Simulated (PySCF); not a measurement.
Compound: In(NMe3)Me3, C6H18InN.
SMILES: `C[N](C)(C)->[In]([CH3])([CH3])[CH3]`

Computed with PySCF 2.14.0, density-fitted response routines, TDDFT PBE0/def2-SVPD, vertical, gas phase, core orbitals frozen in the response, def2 core potentials past Kr. Isolated species at its PBE0-D3(BJ)/def2-SVP geometry, gas phase. Spin–orbit coupling is left out.

| state | E (eV) | λ (nm) | f | \|μ\| (D) | main configurations (H = HOMO, L = LUMO) |
| --- | --- | --- | --- | --- | --- |
| S1 | 5.63 | 220.3 | 0.071 | 1.83 | H→L (97%) |
| S2 | 5.64 | 219.8 | 0.073 | 1.85 | H-1→L (97%) |
| S3 | 6.25 | 198.3 | 0.0006 | 0.16 | H→L+1 (79%), H→L+4 (18%) |
| S4 | 6.27 | 197.8 | 0.0008 | 0.18 | H-1→L+1 (79%), H-1→L+4 (18%) |
| S5 | 6.63 | 187.1 | 0.0005 | 0.14 | H-2→L (52%), H→L+2 (23%), H-1→L+3 (18%) |
| S6 | 6.73 | 184.1 | 0.013 | 0.72 | H→L+3 (91%) |
| S7 | 6.74 | 183.9 | 0.036 | 1.19 | H→L+2 (52%), H-1→L+3 (32%) |
| S8 | 6.74 | 183.8 | 0.024 | 0.98 | H-1→L+2 (86%) |
| S9 | 6.77 | 183.2 | 0.031 | 1.10 | H-2→L (41%), H-1→L+3 (38%), H→L+2 (13%) |

Triplets, Tamm–Dancoff:

```json
{"state": "T1", "E (eV)": "5.35", "λ (nm)": "231.6", "main configurations (H = HOMO, L = LUMO)": "H→L (86%)"}
{"state": "T2", "E (eV)": "5.36", "λ (nm)": "231.2", "main configurations (H = HOMO, L = LUMO)": "H-1→L (86%)"}
{"state": "T3", "E (eV)": "6.10", "λ (nm)": "203.1", "main configurations (H = HOMO, L = LUMO)": "H→L+1 (62%), H→L+4 (31%)"}
{"state": "T4", "E (eV)": "6.12", "λ (nm)": "202.6", "main configurations (H = HOMO, L = LUMO)": "H-1→L+1 (62%), H-1→L+4 (31%)"}
```

The lowest singlet comes at 220 nm (543 kJ/mol) in the ultraviolet; it is of moderate strength; its leading configuration is HOMO→LUMO (97%). The largest oscillator strength of a single state is 0.073. S6/S7/S8 lie within about 0.01 eV of each other; the point group C3 has degenerate representations, and within a degenerate level the listed configurations can mix freely. Löwdin shares by element: HOMO (one of a set within 0.03 eV) carbon 55% or more, indium 19%, hydrogen 5% or more (atoms not listed hold the other 22%); LUMO indium 45% (atoms not listed hold the other 55%). Of the 9 states listed, 6 reach f = 0.01 and none stays under 0.0005. The listed states span 1.14 eV, and the widest gap between neighbours is 0.61 eV (S2 to S3). Orbital energies (eV): HOMO-3 -9.97, HOMO-2 -7.58, HOMO-1 -6.54, HOMO -6.53, LUMO 0.03, LUMO+1 0.73, LUMO+2 1.13. Orbitals of the list HOMO-3 to LUMO+2 that lie within 0.01 eV of each other are written together with a slash and their weights summed (≥ marks a lower bound); for degenerate orbitals outside that list single weights are arbitrary. Only the lowest 10 singlets were computed, as vertical energies without vibronic structure. The highest level found (6.88 eV, f 0.031 so far) is left out, since the window may have cut off a degenerate partner.

The TDDFT PBE0/def2-SVPD run behind this (26 atoms in its input) took 2.6 min of wall time on one thread of Intel Xeon Platinum 8259CL, with a peak memory of 1.5 GiB. The host was shared with other jobs, which can slow a run.
